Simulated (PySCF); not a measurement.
PySCF input for Al(F)(Me)2(OH2) (C2H8AlFO), SMILES O.[CH3][Al]([CH3])[F] (of its parts, which are bonded in the computed structure), neutral, multiplicity 1, B3LYP-D3(BJ)/def2-SVP. The structure is a stationary point at B3LYP-D3(BJ)/def2-SVP. The structure was generated by enumeration; whether it is a known compound was not checked.

```python
import numpy as np
from pyscf import gto, scf, dft, df
from pyscf.hessian import thermo

mol = gto.M(
    atom='''
    Al    0.18509861    0.18250650    0.04937814
    F     1.08465361   -0.67973929   -1.12444597
    C     0.87146867    0.08069177    1.87715937
    H     1.21129983   -0.93769009    2.13266930
    H     0.11614049    0.37696153    2.62601088
    H     1.73723125    0.75207754    2.01674086
    C    -0.83564445    1.71080969   -0.64741233
    H    -1.67992795    1.99451828    0.00697807
    H    -1.24221586    1.53131866   -1.65902482
    H    -0.19579264    2.60771995   -0.72640886
    O    -1.19779991   -1.30684556   -0.12168336
    H    -2.02496149   -1.02643031   -0.54331119
    H    -0.72248412   -1.84765082   -0.78057146
    ''',
    basis='def2-SVP',
    charge=0,
    spin=0,
    max_memory=1600,
    verbose=3,
)
mf = dft.RKS(mol, xc='b3lyp').density_fit(auxbasis='def2-universal-jkfit')
mf.disp = 'd3bj'
mf.grids.level = 3
mf.conv_tol = 1e-11
mf.max_cycle = 100
mf.kernel()

# [left out here: the lines that compute and print the analytic Hessian (its translational invariance restored by hand, since the grid's response is missing), thermochemistry and intensities]
```

It prints:

```
converged SCF energy = -498.41135780112

WARN: DFTD3 does not support analytical Hessian, using finite difference


WARN: Mole.unit (angstrom) is changed to Bohr

Mode                                 0                   1                   2
Irrep
Freq [cm^-1]                       82.2791             99.0372            136.4875
Reduced mass [au]                   1.0279              1.0496              3.1043
Force const [Dyne/A]                0.0041              0.0061              0.0341
Char temp [K]                     118.3813            142.4925            196.3751
Normal mode                   x     y     z       x     y     z       x     y     z
       0  Al                -0.00  0.00  0.00    0.01 -0.01 -0.01   -0.00  0.03 -0.02
       1   F                 0.01  0.01  0.01   -0.00 -0.02  0.00   -0.02  0.05 -0.05
       2   C                 0.02 -0.00 -0.00    0.02  0.02 -0.01   -0.07 -0.10  0.00
       3   H                -0.48 -0.12  0.16    0.17  0.06 -0.04   -0.15 -0.15 -0.07
       4   H                 0.21  0.51 -0.01   -0.02 -0.11  0.00   -0.11 -0.13 -0.02
       5   H                 0.36 -0.41 -0.18   -0.08  0.14  0.01   -0.04 -0.16  0.13
       6   C                -0.03 -0.01  0.00   -0.00 -0.01  0.01    0.04  0.03 -0.07
       7   H                -0.12 -0.12 -0.07   -0.32 -0.36 -0.24   -0.03  0.03 -0.17
       8   H                 0.10  0.03 -0.05    0.43  0.19 -0.20    0.16  0.03 -0.12
       9   H                -0.08  0.04  0.14   -0.16  0.15  0.52    0.05  0.03 -0.00
      10   O                 0.00 -0.00 -0.01   -0.02  0.02  0.00    0.05 -0.03  0.13
      11   H                 0.01 -0.01 -0.03   -0.01  0.04  0.01   -0.01 -0.14  0.18
      12   H                 0.02 -0.00 -0.00   -0.04 -0.00  0.01    0.03 -0.06  0.13
Mode                                 3                   4                   5
Irrep
Freq [cm^-1]                      142.3147            164.7932            205.5323
[...]
       1   F                -0.00  0.00  0.00    0.00 -0.00 -0.00    0.00  0.00 -0.00
       2   C                 0.05 -0.01  0.12    0.01 -0.00  0.02   -0.04 -0.02  0.02
       3   H                -0.13 -0.19 -0.45   -0.02 -0.03 -0.06    0.47  0.09 -0.25
       4   H                -0.35  0.08 -0.35   -0.05  0.02 -0.05   -0.02  0.41 -0.15
       5   H                -0.02  0.17 -0.48   -0.00  0.03 -0.06    0.08 -0.20  0.20
       6   C                -0.01  0.01 -0.00    0.07 -0.10  0.05    0.04  0.02 -0.00
       7   H                 0.01 -0.06  0.04   -0.09  0.37 -0.33   -0.23 -0.13 -0.27
       8   H                 0.03 -0.07 -0.00   -0.18  0.46  0.02   -0.38 -0.07  0.18
       9   H                 0.06 -0.04  0.02   -0.41  0.24 -0.17    0.16 -0.07  0.13
      10   O                 0.00  0.00  0.00   -0.00 -0.00 -0.00    0.00  0.00  0.00
      11   H                 0.00  0.00 -0.00   -0.00 -0.00  0.00    0.00 -0.00 -0.00
      12   H                -0.00  0.00 -0.00   -0.00 -0.00  0.00   -0.01 -0.00 -0.00
Mode                                21                  22                  23
Irrep
Freq [cm^-1]                     1432.7446           1436.2979           1441.0071
Reduced mass [au]                   1.0527              1.0516              1.0502
Force const [Dyne/A]                1.2732              1.2782              1.2848
Char temp [K]                    2061.4006           2066.5129           2073.2884
Normal mode                   x     y     z       x     y     z       x     y     z
       0  Al                -0.00  0.00 -0.00    0.00  0.00  0.00   -0.00  0.00  0.00
       1   F                 0.00 -0.00  0.00   -0.00 -0.00 -0.00   -0.00 -0.00 -0.00
       2   C                -0.02  0.05  0.01    0.03  0.02 -0.01   -0.02  0.01  0.01
       3   H                 0.23  0.17  0.22   -0.33 -0.05  0.22    0.21  0.08  0.00
       4   H                -0.32 -0.41 -0.12   -0.01 -0.36  0.10   -0.11 -0.02 -0.09
       5   H                 0.40 -0.45 -0.26   -0.02  0.10 -0.19    0.15 -0.20 -0.02
       6   C                 0.00 -0.01 -0.02    0.04  0.03  0.02   -0.02  0.01  0.05
       7   H                 0.07  0.15  0.01   -0.35 -0.29 -0.33   -0.10 -0.36  0.08
       8   H                -0.05 -0.13  0.03   -0.40  0.05  0.18    0.27  0.39 -0.15
       9   H                -0.07  0.06  0.21    0.26 -0.16 -0.06    0.11 -0.14 -0.62
      10   O                 0.00 -0.00 -0.00    0.00  0.00  0.00    0.00  0.00 -0.00
      11   H                -0.00  0.01  0.01    0.00 -0.01 -0.01   -0.00 -0.01 -0.00
      12   H                 0.01 -0.00  0.00   -0.01 -0.00 -0.01   -0.02 -0.01 -0.01
Mode                                24                  25                  26
Irrep
Freq [cm^-1]                     1602.6366           3002.3490           3010.3920
Reduced mass [au]                   1.0793              1.0374              1.0365
Force const [Dyne/A]                1.6333              5.5095              5.5343
Char temp [K]                    2305.8373           4319.7117           4331.2839
Normal mode                   x     y     z       x     y     z       x     y     z
       0  Al                 0.00 -0.00 -0.00    0.00 -0.00  0.00   -0.00 -0.00 -0.00
       1   F                -0.00  0.00 -0.00   -0.00  0.00  0.00   -0.00  0.00  0.00
       2   C                -0.00 -0.00  0.00   -0.00  0.00 -0.00    0.02  0.00  0.05
       3   H                -0.00 -0.00 -0.00    0.02 -0.05  0.01   -0.16  0.50 -0.11
       4   H                 0.00  0.00  0.00   -0.04  0.02  0.04    0.40 -0.16 -0.37
       5   H                -0.00  0.00 -0.00    0.05  0.04  0.01   -0.45 -0.36 -0.06
       6   C                 0.00  0.00  0.00   -0.03  0.04 -0.02   -0.00  0.00 -0.00
       7   H                -0.01 -0.02 -0.00    0.45 -0.14 -0.36    0.05 -0.01 -0.04
       8   H                -0.01  0.01  0.00    0.21  0.11  0.54    0.02  0.01  0.06
       9   H                 0.01 -0.01 -0.01   -0.31 -0.40  0.03   -0.03 -0.04  0.00
      10   O                -0.03 -0.02 -0.06   -0.00  0.00 -0.00    0.00  0.00  0.00
      11   H                -0.15  0.38  0.52    0.00  0.00  0.00    0.00  0.00  0.00
      12   H                 0.55 -0.07  0.43   -0.00 -0.00 -0.00   -0.00 -0.00 -0.00
Mode                                27                  28                  29
Irrep
Freq [cm^-1]                     3082.0433           3085.1466           3090.3410
Reduced mass [au]                   1.1002              1.0985              1.0992
Force const [Dyne/A]                6.1576              6.1602              6.1849
Char temp [K]                    4434.3741           4438.8391           4446.3127
Normal mode                   x     y     z       x     y     z       x     y     z
       0  Al                -0.00  0.00  0.00   -0.00 -0.00 -0.00    0.00  0.00 -0.00
       1   F                 0.00 -0.00 -0.00    0.00  0.00  0.00   -0.00  0.00  0.00
       2   C                 0.00  0.00 -0.00    0.01  0.00 -0.00    0.07  0.03 -0.03
       3   H                -0.00  0.00 -0.00    0.00 -0.01  0.00    0.07 -0.14  0.03
       4   H                -0.03  0.01  0.03   -0.03  0.01  0.03   -0.39  0.17  0.40
       5   H                -0.03 -0.02 -0.01   -0.04 -0.03 -0.01   -0.57 -0.44 -0.10
       6   C                -0.04  0.01  0.08   -0.06 -0.05 -0.03    0.01  0.00 -0.00
       7   H                 0.56 -0.19 -0.43    0.11 -0.05 -0.10   -0.04  0.01  0.03
       8   H                -0.22 -0.09 -0.51    0.18  0.07  0.47   -0.00 -0.00 -0.00
       9   H                 0.12  0.18  0.00    0.45  0.64 -0.06   -0.04 -0.05  0.00
      10   O                 0.00  0.00 -0.00   -0.00  0.00  0.00   -0.00 -0.00 -0.00
      11   H                -0.00  0.00  0.00    0.00  0.00 -0.00    0.00 -0.00 -0.00
      12   H                 0.00 -0.00  0.00    0.00 -0.00 -0.00   -0.00  0.00  0.00
Mode                                30                  31                  32
Irrep
Freq [cm^-1]                     3098.3765           3704.9520           3831.9591
Reduced mass [au]                   1.1007              1.0507              1.0771
Force const [Dyne/A]                6.2255              8.4976              9.3181
Char temp [K]                    4457.8740           5330.6010           5513.3359
Normal mode                   x     y     z       x     y     z       x     y     z
       0  Al                 0.00 -0.00 -0.00   -0.00 -0.00 -0.00   -0.00  0.00  0.00
       1   F                -0.00  0.00  0.00    0.00 -0.00 -0.00   -0.00 -0.00 -0.00
       2   C                 0.03 -0.08 -0.01    0.00  0.00  0.00    0.00 -0.00 -0.00
       3   H                -0.24  0.72 -0.18   -0.00  0.00 -0.00    0.00 -0.00  0.00
       4   H                -0.34  0.12  0.34    0.00 -0.00 -0.00    0.00 -0.00 -0.00
       5   H                 0.19  0.13  0.03    0.00  0.00  0.00   -0.00 -0.00  0.00
       6   C                 0.00  0.00 -0.00    0.00  0.00 -0.00   -0.00 -0.00 -0.00
       7   H                -0.01  0.00  0.01    0.00 -0.00  0.00    0.00 -0.00 -0.00
       8   H                 0.00  0.00  0.01    0.00 -0.00 -0.00    0.00  0.00  0.00
       9   H                -0.00 -0.00  0.00   -0.00  0.00 -0.00    0.00 -0.00  0.00
      10   O                -0.00  0.00  0.00    0.01 -0.02 -0.05    0.06 -0.03  0.01
      11   H                -0.00 -0.00 -0.00    0.32 -0.12  0.14   -0.77  0.26 -0.38
      12   H                 0.00  0.00  0.00   -0.44  0.52  0.59   -0.16  0.20  0.25
temperature 298.1500 [K]
pressure 101325.00 [Pa]
Rotational constants [GHz] 3.19629 3.03464 2.58822
Symmetry number 1
Zero-point energy (ZPE) 0.09844 [Eh]   258451.502 [J/mol]
                           tot       elec      trans        rot        vib
Entropy [J/mol/K]       386.883      0.000    165.417    112.763    108.703
Cv [J/mol/K]            132.952      0.000     12.472     12.472    108.009
Cp [J/mol/K]            141.267      0.000     20.786     12.472    108.009
Internal energy [J/mol]                      3718.434   3718.434 275999.682
Internal energy [Eh]   -498.30340  -498.41136
Enthalpy [J/mol]                             6197.391   3718.434 275999.682
Enthalpy [Eh]          -498.30246
Gibbs free energy [J/mol]                  -43121.688 -29901.918 243589.869
Gibbs free energy [Eh] -498.34639
static polarisability / bohr^3: [[46.677 -1.832  4.69 ]
 [-1.83  47.826 -0.957]
 [ 4.69  -0.957 49.143]]
largest difference of analytic and finite-field dipole derivatives / e: 0.0006565496869248566
mode   freq/cm-1   IR/(km/mol)   Raman/(A^4/amu)   depolarisation
   1       82.28         0.120             0.036            0.748
   2       99.04         0.140             0.075            0.722
   3      136.49         5.172             0.760            0.723
   4      142.31         0.917             0.445            0.750
   5      164.79         9.316             1.223            0.607
   6      205.53        12.776             1.673            0.749
   7      213.02        42.782             0.361            0.707
   8      256.00        77.222             1.309            0.749
   9      376.61        25.626             0.822            0.054
  10      508.82       210.827             1.488            0.749
  11      541.60        21.201            17.166            0.096
  12      596.69        74.424             0.930            0.261
  13      608.82         1.735             1.496            0.588
  14      635.21         6.255             1.931            0.598
  15      684.51        32.732             1.063            0.735
  16      701.37        99.908             0.756            0.722
  17      729.10       187.686             0.802            0.665
  18      833.94       178.216             0.295            0.533
  19     1222.21        27.007             1.263            0.069
  20     1224.99        36.044             0.829            0.549
  21     1428.14         0.583            17.526            0.750
  22     1432.74         0.104             7.451            0.750
  23     1436.30         1.292             9.361            0.745
  24     1441.01         1.873            13.471            0.749
  25     1602.64        80.920             5.188            0.655
  26     3002.35        10.121           109.027            0.010
  27     3010.39         5.823           159.624            0.003
  28     3082.04        20.785            85.283            0.733
  29     3085.15        14.450            97.234            0.745
  30     3090.34        18.476            99.656            0.750
  31     3098.38        17.356           103.707            0.733
  32     3704.95        97.415            59.294            0.077
  33     3831.96       131.230            38.732            0.460
max |gradient| / (hartree/bohr): 0.0002494350900537206
APT charges: [ 1.5761 -0.7095 -0.4231 -0.0114 -0.0017  0.0031 -0.4335 -0.0058 -0.0242
  0.0123 -0.6471  0.3179  0.3471]
```

The run converged.
